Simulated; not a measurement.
Reactions of `N[CH](F)[SnH3]`.

Program: an electronic-structure code. Geometries: PBE0-D4/def2-TZVP. ΔE: electronic, gas phase. CCSD(T)/CBS is the MP2 limit (def2-TZVPP, def2-QZVPP) plus CCSD(T) − MP2 in def2-TZVPP, frozen cores. This one scheme is used for every species. Elements past krypton have def2 core potentials. For Se, Sn outer-core shells are correlated without core-valence functions, which leaves a few kJ/mol of doubt a bond. Scalar relativity is left out up to krypton. One conformer a species, not always the lowest.

Problem. Order these by ΔE at CCSD(T)/CBS, lowest first. (Best estimate.)
A. `N[CH](F)[SnH3]` + H₂O → `[OH][SnH3]` + `NCF`
B. `N[CH](F)[SnH3]` + `CC(F)Cl` → `C[C](F)(Cl)[SnH3]` + `NCF`
C. `N[CH](F)[SnH3]` → `C[NH][SnH2][F]`
D. `N[CH](F)[SnH3]` + CH₃NH₂ → `C[NH][SnH3]` + `NCF`
E. `N[CH](F)[SnH3]` + H₂Se → `NC(F)[SeH]` + `[SnH4]`
F. `N[CH](F)[SnH3]` + `O[SiH3]` → `[SiH3][O][SnH3]` + `NCF`

Solution. C (-35.5 kcal/mol), F (-18.5 kcal/mol), A (-12.6 kcal/mol), D (-7.1 kcal/mol), B (-1.2 kcal/mol), E (+5.1 kcal/mol).

Largest T1 diagnostic: 0.014, for `[OH][SnH3]`.

Wall-clock times of runs on species here: PBE0-D4/def2-TZVP vibrational analysis (12 runs), 0.8 s to 2.1 min each. They ran on 2 to 4 threads of various AMD EPYC, Arm Neoverse and Intel Xeon processors (where recorded). Some shared hosts; development build.
